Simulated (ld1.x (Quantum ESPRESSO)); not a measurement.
**Pseudopotential generation for chlorine: PAW, PBE, scalar-relativistic.**

- Element: Cl (Z = 17)
- Generator: ld1.x (Quantum ESPRESSO) 7.5
- Type: PAW
- Functional: PBE
- Relativity: scalar-relativistic
- Frozen core: [Ne]
- Valence charge: 7
- Reference configuration: 3s2 3p3 (charge +2)
- Partial waves: 3s (bound): rcut 0.80, rcutus 0.95 bohr; 3s channel at -3 Ry: rcut 0.80, rcutus 0.95 bohr; 3p (bound): rcut 0.95, rcutus 1.30 bohr; 3p channel at -1.65 Ry: rcut 0.95, rcutus 1.30 bohr; 3d channel at 0.05 Ry: rcut 1.05, rcutus 1.25 bohr; 3d channel at 2.75 Ry: rcut 1.05, rcutus 1.25 bohr
- Local potential: all-electron potential smoothed inside 1.30 bohr (lloc = -1)
- Core correction: Bessel-smoothed model core inside 0.90 bohr
- Augmentation charge: PSQ, inside the norm-conserving radii

All-electron outer shells of the reference configuration (PBE, scalar-relativistic, ld1.x):

```json
{"shell": "3s", "level (eV)": "-44.92", "outermost node (bohr)": "0.55", "outermost maximum (bohr)": "1.24"}
{"shell": "3p", "level (eV)": "-31.68", "outermost node (bohr)": "0.53", "outermost maximum (bohr)": "1.36"}
```

**Question.** Does this generation succeed?

**Answer.** No. ld1.x (Quantum ESPRESSO) 7.5 stopped with "run_pseudo: Errors in PS-KS equation": the pseudo-atom solver did not find the valence states with the expected number of nodes, which is the usual sign of a ghost state. Before that it printed "Warning: n=1, l=0 expected 0 nodes, found 1".

Time and hardware: the calculation behind this lasted 1.3 s of wall time on one thread (processor not recorded).
